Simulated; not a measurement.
CH₄BFO. The species carries charge 0 and has multiplicity 1. The bonds changed during the relaxation, so this is another structure than the one it started from.

Cartesian coordinates in Å:
```
B 0.664 0.939 0.143
C -0.394 -0.202 -0.007
O 0.218 -1.432 -0.337
F 0.220 2.149 0.450
H -0.962 -0.260 0.938
H 1.843 0.795 0.000
H -1.127 0.116 -0.768
H -0.461 -2.104 -0.419
```

(1) What are the harmonic wavenumbers in cm⁻¹ at PBE0-D4/def2-TZVP (finite differences of forces, unscaled)? (Best estimate.)

(2) Is this a minimum?

(3) Give the ideal-gas thermochemistry at 298.15 K and 1 bar (rigid rotor, harmonic oscillator; point group Cs, symmetry number 1).

(4) And at 400, 500, 600, 800 and 1000 K?

(5) Rotational constants (cm⁻¹)?

Results:

(1) Computed: 106, 258, 295, 451, 559, 938, 991, 1078, 1133, 1187, 1238, 1333, 1430, 1471, 2632, 2962, 2988, 3875.

(2) Yes, all 18 modes are real.

(3) Zero-point energy 149.1 kJ/mol; H(298) − E = 164.9 kJ/mol; entropy 295.2 J/(mol·K), of which translation 160.3, rotation 100.4, vibration 34.5; G(298) − E = 76.9 kJ/mol.

(4) 
```
T (K)  H − E (kJ/mol)  S (J/mol/K)  G − E (kJ/mol)
  400           173.3        319.3            45.6
  500           182.9        340.7            12.6
  600           193.7        360.3           -22.5
  800           218.0        395.2           -98.1
 1000           245.1        425.3          -180.2
```

(5) 1.255, 0.1254, 0.1165.

Wall times of runs on this molecule (8 atoms): PBE0-D4/def2-TZVP relaxation, 46 s; PBE0-D4/def2-TZVP vibrational analysis, 51 s. They ran on 2 threads of Intel Xeon Platinum 8488C. The hosts were shared, and the program was a development build.
